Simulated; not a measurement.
Species: Be$_{2}$, net charge 0, singlet state. 
Geometry from a B3LYP-D3(BJ)/def2-TZVP optimisation:
```xyz
2

Be     0.0000     0.0000    -1.3100
Be     0.0000     0.0000     1.3100
```
Charge 0, spin multiplicity 1.

Basis-set convergence of Hartree-Fock and MP2 correlation energies (hartree) with the program. Correlated levels leave the core frozen unless marked. Spin-orbit coupling is left out. Non-relativistic.

The Hartree-Fock reference is unstable (checked in the largest basis), which strains HF and MP2. The T1 diagnostic of CCSD in the largest basis is 0.026, which is high, so the coupled-cluster rows are less sure than usual.

```tsv
basis	functions	E(HF)	E(corr, MP2)
def2-SVPD	24	-29.09831	-0.04994
def2-TZVPPD	44	-29.13618	-0.06117
def2-QZVPPD	72	-29.13721	-0.06619
```

Extrapolating the two largest sets (X = 3 and 4) as X^-3: E(corr) = (64·(-0.06619) - 27·(-0.06117))/37 = -0.0699 Eh, an estimate of the basis-set limit. The largest set recovers 94.8 % of it, the smallest 71.5 %.
